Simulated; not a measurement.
All-electron atom: the rutherfordium ion Rf70+ in [Ar] 3d10 4s2 4p4.

All-electron calculation, Dirac Kohn-Sham, PBE, spin-unpolarised, spherical densities, finite nucleus; open shells are shared between the two j in proportion to 2j + 1; Fermi nuclear charge, rms radius 5.95 fm (estimated from 0.836 A^(1/3) + 0.57 fm). Program: a radial shooting solver on a logarithmic mesh with Libxc functionals.

Energy parts (hartree):
part                       energy
total                 -34211.4522
kinetic                46706.6546
electron-nucleus      -85722.4867
Hartree                 5219.9195
exchange-correlation    -415.5397

Orbitals (lengths in bohr, moments of r in powers of bohr; <r^-3> diverges for s and p1/2; r(90%) holds 90 % of the orbital's charge):
| orbital | occ. | eigenvalue (hartree) | <r^4> | <r^-3> | r(90%) |
|---|---|---|---|---|---|
| 1s1/2 | 2 | -5945.906 | 9.891e-08 | - | 0.0212 |
| 2s1/2 | 2 | -1302.739 | 0.00001240 | - | 0.0739 |
| 2p1/2 | 2 | -1269.970 | 6.736e-06 | - | 0.0631 |
| 2p3/2 | 4 | -1004.852 | 0.00001624 | 55940 | 0.0790 |
| 3s1/2 | 2 | -458.9268 | 0.0004148 | - | 0.177 |
| 3p1/2 | 2 | -444.0212 | 0.0003390 | - | 0.169 |
| 3p3/2 | 4 | -378.6251 | 0.0006199 | 15370 | 0.196 |
| 3d3/2 | 4 | -356.2303 | 0.0003708 | 2772 | 0.173 |
| 3d5/2 | 6 | -343.8622 | 0.0004352 | 1969 | 0.180 |
| 4s1/2 | 2 | -223.2817 | 0.005785 | - | 0.339 |
| 4p1/2 | 1.33333 | -216.5452 | 0.005434 | - | 0.335 |
| 4p3/2 | 2.66667 | -193.6591 | 0.008446 | 5673 | 0.373 |
| 4d3/2 | 0 | -183.8321 | 0.007176 | 1041 | 0.360 |
| 4d5/2 | 0 | -179.3910 | 0.007982 | 724.5 | 0.370 |
| 5s1/2 | 0 | -131.5697 | 0.04390 | - | 0.558 |
| 5p1/2 | 0 | -128.2496 | 0.04341 | - | 0.558 |
| 5p3/2 | 0 | -117.6861 | 0.06108 | 2691 | 0.606 |

The highest occupied level is 4p3/2 at -5269.7 eV. The density falls to 0.001 e/bohr^3 at r = 0.67 bohr. The electron density at the nucleus is 1.719e+07 e/bohr^3.

The run behind this took 0.21 s on one thread (processor not recorded).
